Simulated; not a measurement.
C2H6AlClO2 (`C[O][Al]([OH])[CH2]Cl`). Total charge 0; spin multiplicity 1.

Z-matrix (Å, degrees):
```
C
O 1 1.397
H 1 1.095 2 110.1
H 1 1.095 2 110.1 3 -118.9
H 1 1.097 2 112.7 3 120.9
Al 2 1.680 1 135.4 3 -121.1
C 6 1.949 2 121.8 1 6.8
O 6 1.689 2 120.2 1 -172.4
Cl 6 2.856 2 104.2 1 -31.3
H 7 1.089 6 116.2 2 174.6
H 7 1.089 6 118.0 2 42.0
H 8 0.956 6 122.9 2 5.1
```

(1) Give the diagnostics of a CCSD(T)/def2-TZVPP run (frozen core, the Gaussian-basis code of the program). (Best estimate.)

Results:

(1) The program gave: T1 = 0.0115, largest single amplitude 0.016, largest double 0.023, (T) share of the correlation energy 3.7 %, 9 CCSD cycles. The RHF solution is stable towards an unrestricted one. T1 lies under the customary mark of 0.02 for closed shells.
